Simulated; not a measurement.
Values are calculated unless marked as measured or tabulated.
Rf VIII, configuration [Rn] 5f11.

Code: a radial shooting solver on a logarithmic mesh with Libxc functionals. Model: scalar-relativistic Kohn-Sham, PBEsol, spin-polarised, spherical densities, finite nucleus; open shells are filled with parallel spins first (spin-orbit coupling, left out, can overturn this in heavy ions); Fermi nuclear charge, rms radius 5.95 fm (estimated from 0.836 A^(1/3) + 0.57 fm).

Energy parts (hartree):
| part | energy |
|---|---|
| total | -38439.9855 |
| kinetic | 48073.9595 |
| electron-nucleus | -99583.5051 |
| Hartree | 13649.5218 |
| exchange-correlation | -579.9617 |

Orbitals (lengths in bohr, moments of r in powers of bohr; <r^-3> diverges for s and p1/2; r(90%) holds 90 % of the orbital's charge):
| orbital | occ. | eigenvalue (hartree) | <r^-3> | r(90%) | <1/r> |
|---|---|---|---|---|---|
| 1s up | 1 | -5795.430 | - | 0.0212 | 156.2 |
| 1s down | 1 | -5795.430 | - | 0.0212 | 156.2 |
| 2s up | 1 | -1142.024 | - | 0.0742 | 36.91 |
| 2s down | 1 | -1142.023 | - | 0.0742 | 36.91 |
| 2p up | 3 | -900.9142 | 81620 | 0.0752 | 28.35 |
| 2p down | 3 | -900.9130 | 81630 | 0.0752 | 28.35 |
| 3s up | 1 | -302.1914 | - | 0.180 | 13.39 |
| 3s down | 1 | -302.1694 | - | 0.180 | 13.39 |
| 3p up | 3 | -237.0341 | 20800 | 0.194 | 11.04 |
| 3p down | 3 | -237.0104 | 20800 | 0.194 | 11.04 |
| 3d up | 5 | -190.9731 | 2027 | 0.184 | 10.07 |
| 3d down | 5 | -190.9539 | 2028 | 0.184 | 10.07 |
| 4s up | 1 | -85.18249 | - | 0.374 | 5.875 |
| 4s down | 1 | -85.16776 | - | 0.374 | 5.874 |
| 4p up | 3 | -64.01085 | 5831 | 0.414 | 4.963 |
| 4p down | 3 | -63.99813 | 5830 | 0.414 | 4.963 |
| 4d up | 5 | -46.45951 | 530.0 | 0.437 | 4.467 |
| 4d down | 5 | -46.44516 | 530.0 | 0.437 | 4.467 |
| 4f up | 7 | -29.18121 | 123.4 | 0.435 | 4.125 |
| 4f down | 7 | -29.15955 | 123.4 | 0.435 | 4.125 |
| 5s up | 1 | -23.14783 | - | 0.738 | 2.749 |
| 5s down | 1 | -23.08552 | - | 0.737 | 2.752 |
| 5p up | 3 | -16.24341 | 1571 | 0.847 | 2.311 |
| 5p down | 3 | -16.16723 | 1576 | 0.846 | 2.314 |
| 5d up | 5 | -10.06673 | 123.1 | 0.984 | 1.962 |
| 5d down | 5 | -9.98367 | 123.3 | 0.984 | 1.963 |
| 5f up | 7 | -4.33884 | 18.73 | 1.31 | 1.503 |
| 5f down | 4 | -4.25953 | 18.64 | 1.32 | 1.499 |
| 6s up | 1 | -6.36567 | - | 1.53 | 1.232 |
| 6s down | 1 | -6.30377 | - | 1.54 | 1.226 |
| 6p up | 3 | -4.52900 | 314.0 | 1.85 | 0.9926 |
| 6p down | 3 | -4.48632 | 308.7 | 1.86 | 0.9862 |
| 6d up | 0 | -2.90586 | 18.98 | 2.39 | 0.7604 |
| 6d down | 0 | -2.88256 | 18.57 | 2.41 | 0.7544 |
| 7s up | 0 | -2.61400 | - | 3.03 | 0.5946 |
| 7s down | 0 | -2.60097 | - | 3.04 | 0.5923 |

The highest occupied level is 5f down at -115.91 eV. The spin density at the nucleus is -15.93 e/bohr^3 (1s 0.03, 2s -4.81, 3s -26.86, 4s 22.60, 5s -73.62, 6s 66.74). Spin moment in Bohr magnetons: 3. The electron density at the nucleus is 1.948e+07 e/bohr^3 (large components only).

The calculation behind this took 0.32 s of wall time on one thread (processor not recorded).
